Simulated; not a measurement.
C2H6O2S2W⁻, that is WO2(SMe)2 with one electron more. The state is a doublet with charge -1. Geometry r2SCAN-D4/def2-SVP, that of the neutral singlet; atoms count from 1.

Cartesian coordinates in Å:
```
W 0.5564 0.8569 1.3408
O 0.9651 1.6136 2.8260
O 1.4679 1.4671 0.0133
S -1.6938 1.3013 0.8975
C -1.7511 1.1006 -0.9300
H -1.0159 1.7616 -1.4090
H -2.7655 1.3840 -1.2408
H -1.5690 0.0575 -1.2221
S 1.0470 -1.4168 1.5566
C 1.1661 -1.9392 -0.2028
H 0.1657 -2.0351 -0.6469
H 1.6528 -2.9240 -0.2037
H 1.7742 -1.2275 -0.7789
```

In the def2 sets W takes a core potential; there is no spin–orbit coupling. The highest occupied level of the charge -1 doublet lies above zero (up to 0.64 eV). By energy differences its removal costs 0.96 eV (vertical, to the charge 0 singlet, at PBE0-D4/def2-TZVPD); a positive level beside a positive removal energy at the same level points to self-interaction error.

Estimate the Mulliken populations from the PBE0/def2-TZVPD orbitals of the program.


```csv
atom,charge (e),spin (α − β),d electrons
W1,1.38,0.83,3.71
O2,-0.69,0.03,–
O3,-0.68,-0.01,–
S4,-0.62,0.08,–
C5,-0.44,0.01,–
H6,0.22,0.01,–
H7,0.15,0.00,–
H8,0.19,-0.01,–
S9,-0.61,0.07,–
C10,-0.49,0.02,–
H11,0.21,-0.01,–
H12,0.15,0.00,–
H13,0.24,0.00,–
```
Mulliken values and Mayer orders depend strongly on the basis. With diffuse functions, as here, like atoms can get unlike values, and bond orders can come out too low or too high.

Where does the spin sit?

Summed by element: W 0.83, O 0.01, S 0.15, C 0.03, H -0.02, of 1 unpaired in all. Largest on single atoms: W1 0.83, S4 0.08, S9 0.07.

And the Mayer bond orders between bonded heavy atoms (over 0.3)?

W1–O2 1.76 (1.72 Å); W1–O3 1.67 (1.72 Å); W1–S4 0.82 (2.34 Å); W1–S9 0.83 (2.34 Å); S4–C5 0.86 (1.84 Å); S9–C10 0.89 (1.84 Å).
